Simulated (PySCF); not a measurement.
Constitutional and geometric isomers with formula CH8Si3. All species are isolated molecules in the gas phase. One relaxed conformer stands for each flexible species; it need not be the lowest. Strings in code marks are SMILES.

Method: PBE0-D3(BJ)/def2-TZVP in PySCF. 

A: `[SiH3][Si](=C)[SiH3]`
B: `[SiH2]1[SiH]([SiH2]1)C`
C: `[SiH3]C([SiH3])=[SiH2]`
D: `[Si]([SiH3])(=[SiH2])C`
E: `[SiH](=[SiH]/C)/[SiH3]`
F: `C/[SiH]=[SiH]/[SiH3]`

Q: Which member has the lowest dipole moment?

A: A (0.51 D); next is B (1.18 D).
